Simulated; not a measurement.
## Match the barriers

Saddle point of CH6Cl3Si2, doublet (SiCl₃ ([Cl][Si]([Cl])[Cl]) + CH₆Si ([CH3][SiH3]) → SiHCl₃ ([Cl][SiH]([Cl])[Cl]) + CH₅Si ([CH3][SiH2]); bonds formed: H1–Si4; bonds broken: H1–Si2), PBE0-D4/def2-TZVP structure:

```xyz
12
angstrom
H -0.2379 0.0299 1.0046
Si -0.0140 -1.4852 -0.0354
C 0.2728 -0.7611 -1.7343
Si -0.2547 1.6355 1.5137
Cl 1.5583 2.0877 2.3497
Cl -1.7438 2.1218 2.8324
Cl -0.4852 2.7661 -0.1817
H 1.1560 -2.2559 0.4674
H -1.2469 -2.3161 0.0353
H -0.5842 -0.1581 -2.0418
H 1.1546 -0.1170 -1.7319
H 0.4250 -1.5474 -2.4781
```

Program: an electronic-structure code. Basis: def2-TZVPP, with def2-QZVPP for the basis limit. Cores are frozen in the correlated methods; orbitals are unrestricted. Extrapolation: Hartree–Fock as exp(−7.88 √X), correlation as X^−2.97. Four methods, as single points on the PBE0-D4 structures, gave these electronic barriers from the start structure: 0.186, 0.296, 0.445, 0.790 eV.

The methods were, in alphabetical order, BHLYP-D4, HF, PBE-D4, r2SCAN-D4. Which gave which? (Judge from chemistry; the calculation decides.)

The calculation gives: PBE-D4 0.186; r2SCAN-D4 0.296; BHLYP-D4 0.445; HF 0.790 eV. For comparison, CCSD(T) at an estimated basis limit (MP2 extrapolated from triple and quadruple zeta, plus CCSD(T) − MP2 in triple zeta) gives 0.442 eV.

The T1 diagnostic stays at or below 0.012. ⟨S²⟩ of the unrestricted Hartree–Fock references: 0.75 to 0.78 (a pure state has 0.75).

Radical steps of this kind take place in plasma deposition and etching.

Labels in which every atom is bracketed show which atoms are joined, not bond orders.

For scale, one of the runs: CCSD(T)/def2-TZVPP, 325 basis functions, launched by `dft run in.yaml --threads 4 --pin off --events-out ev --progress --plain --max-ram 66560MiB --backend cuda --devices 0, --max-vram 37GiB`. Hardware: 4 CPU threads of an AMD EPYC 7R13 and a share of one NVIDIA H100, shared host. Wall time 22 s; peak host memory 0.86 GiB.
